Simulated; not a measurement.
A set of 12 reactions (redistribution), with CCSD(T)/CBS values in kJ/mol:

```json
{"reaction": "`O[Si]([SiH3])(S)Cl` + `C[Si](O)(Cl)Br` → `O[Si]([SiH3])(Cl)Br` + `C[Si](O)(S)Cl`", "ΔE": "-1.0"}
{"reaction": "`CO[Si](F)(F)S` + `FC1=N[SiH2]1` → `CO[Si](F)(F)F` + `SC1=N[SiH2]1`", "ΔE": "-141.4"}
{"reaction": "`O[Si]([SiH3])(S)Cl` + `[Cl][Hf]([Cl])([Cl])[Cl]` → `O[Si]([SiH3])(Cl)Cl` + `[SH][Hf]([Cl])([Cl])[Cl]`", "ΔE": "27.0"}
{"reaction": "`B[Si](C)(N)O` + `C[SiH2]S[SiH3]` → `BS[SiH2]C` + `C[Si](N)(O)[SiH3]`", "ΔE": "-53.1"}
{"reaction": "`FCO[SiH2][SeH]` + `C[O][SnH2][OH]` → `C[O][SnH2][SeH]` + `O[SiH2]OCF`", "ΔE": "-100.8"}
{"reaction": "`N[Si@@H](F)O[Si@@H](N)F` + `N[SiH2]N[SiH](N)O` → `N[Si@H](O)N[Si@@H](N)F` + `N[SiH2]O[SiH](N)F`", "ΔE": "-1.7"}
{"reaction": "`F[SiH2][AlH][GeH3]` + `C[N](C)[InH2]` → `C[N]([GeH3])[InH2]` + `[CH3][AlH][SiH2]F`", "ΔE": "-49.8"}
{"reaction": "`C[CH](C)[InH][CH](C)C` + `C[N](C)[Ga]([F])[SH]` → `C[CH](C)[In]([CH](C)C)[N](C)C` + `[F][GaH][SH]`", "ΔE": "9.4"}
{"reaction": "`O[SiH](O)N[SiH](F)F` + `C[SiH2]F` → `F[SiH2]F` + `C[SiH](F)N[SiH](O)O`", "ΔE": "4.0"}
{"reaction": "`F[SiH]([SiH3])[SiH2]Cl` + `C[B-]1(F)OC(C(F)(F)F)=CC(C(F)(F)F)=[O+]1` → `C[SiH2][SiH](F)[SiH3]` + `F[B-]1(Cl)OC(C(F)(F)F)=CC(C(F)(F)F)=[O+]1`", "ΔE": "22.0"}
{"reaction": "`NC[TeH]` + `Cl[Si](Cl)(Cl)[SnH3]` → `Cl[Si](Cl)(Cl)[TeH]` + `N[CH2][SnH3]`", "ΔE": "-35.7"}
{"reaction": "`O[CH2][In]([F])[F]` + `[SiH3][GeH]1[CH2][NH]1` → `O[CH2][In]([F])[SiH3]` + `[F][GeH]1[CH2][NH]1`", "ΔE": "16.2"}
```

Calculated with an electronic-structure code (gas phase, PBE0-D4/def2-TZVP geometries, no zero-point term in ΔE). CCSD(T)/CBS adds triple-zeta CCSD(T) − MP2 to the extrapolated MP2 energy (def2 sets, frozen cores). This one scheme is used for every species. DFT in def2-TZVPP. B3LYP here is the variant with VWN-RPA as its local correlation; programs differ in this. def2 core potentials past Kr. For Br, Ga, Ge, Hf, In, Se, Sn, Te outer-core shells are correlated without core-valence functions, which leaves a few kJ/mol of doubt a bond. Scalar relativity is left out up to krypton. One conformer a species, not always the lowest.

(1) Give the mean, mean absolute and largest difference (level minus CCSD(T)/CBS, kJ/mol) for: PBE-D4, B3LYP-D4, ωB97X-V, ωB97M-V, B2PLYP, PBE, SCS-MP2/def2-TZVPP, CCSD/def2-TZVPP, CCSD(T)/def2-TZVPP, HF/def2-QZVPP, SCS-MP2/def2-QZVPP, HF/CBS(def2), MP2/CBS(def2), CCSD/CBS(def2). (Estimate.)

The largest T1 diagnostic in the set is 0.017, for `C[N](C)[InH2]` (customary mark 0.02).

CCSD(T)/CBS is a level of theory with its own doubt, and the functionals carry their triple-zeta basis error, so these figures describe this set and don't rank the functionals.

Results:

(1) The calculation gave: 
```csv
level,mean,mean absolute,largest
PBE-D4,2.9,6.9,19.3
B3LYP-D4,1.2,3.1,8.1
ωB97X-V,1.7,4.0,17.9
ωB97M-V,0.5,3.0,15.1
B2PLYP,0.1,2.1,-6.3
PBE,3.4,6.5,21.2
SCS-MP2/def2-TZVPP,-1.7,3.0,-9.8
CCSD/def2-TZVPP,-0.3,2.8,-15.1
CCSD(T)/def2-TZVPP,-0.7,2.0,-8.9
HF/def2-QZVPP,1.1,8.8,-33.2
SCS-MP2/def2-QZVPP,-1.5,3.0,-9.4
HF/CBS(def2),1.0,8.8,-33.2
MP2/CBS(def2),-2.2,3.4,-10.8
CCSD/CBS(def2),0.4,1.8,-6.2
```

Wall times of runs on species here (5 to 30 atoms): PBE-D4/def2-TZVPP single point (47 runs), 0.55 to 12 s each on 2 to 11 threads, plus one NVIDIA H100 GPU for 13 of the runs; B3LYP-D4/def2-TZVPP single point (47 runs), 0.75 to 28 s each on 2 to 11 threads, plus one NVIDIA H100 GPU for 13 of the runs; wB97X-V/def2-TZVPP single point (47 runs), 1.4 to 36 s each on 2 to 11 threads, plus one NVIDIA H100 GPU for 13 of the runs; CCSD(T)/def2-QZVPP single point (2 runs), 11 to 17 s each on 2 to 4 threads, plus one NVIDIA H100 GPU for one of the runs; PBE0-D4/def2-TZVP relaxation (47 runs), 2.6 s to 2.8 min each on 2 to 11 threads, plus one NVIDIA H100 GPU for 16 of the runs; PBE0-D4/def2-TZVP vibrational analysis (26 runs), 4.1 s to 7.6 min each on 2 to 4 threads, plus one NVIDIA H100 GPU for 2 of the runs. They ran on various AMD EPYC, Arm Neoverse and Intel Xeon processors (where recorded). Some hosts and some GPUs were shared, and the program was a development build.
